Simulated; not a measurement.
Q: Calculated with a radial shooting solver on a logarithmic mesh with Libxc functionals: non-relativistic Kohn-Sham, LDA (Slater exchange, Perdew-Wang correlation), spin-polarised, spherical densities, point nucleus; open shells are filled with parallel spins first (spin-orbit coupling, left out, can overturn this in heavy ions). Response by self-consistent Sternheimer equations with the Hartree and adiabatic LDA kernel. For heavy and open-shell atoms this level of theory can miss by tens of per cent. Estimate the static dipole polarisabilities of Sg+ ([Rn] 5f14 6d3 7s2) and Tc3+ ([Kr] 4d4) and the C6 coefficients of the three pairs.

A: alpha = 65.69 and 5.340 bohr^3; C6 = 750.2 (Sg+-Sg+), 111.5 (Sg+-Tc3+), 24.36 (Tc3+-Tc3+) hartree bohr^6.

Cost: of two timed runs behind this, the shorter took 1.1 s of wall time and the longer 2.8 s, on one thread (processor not recorded).
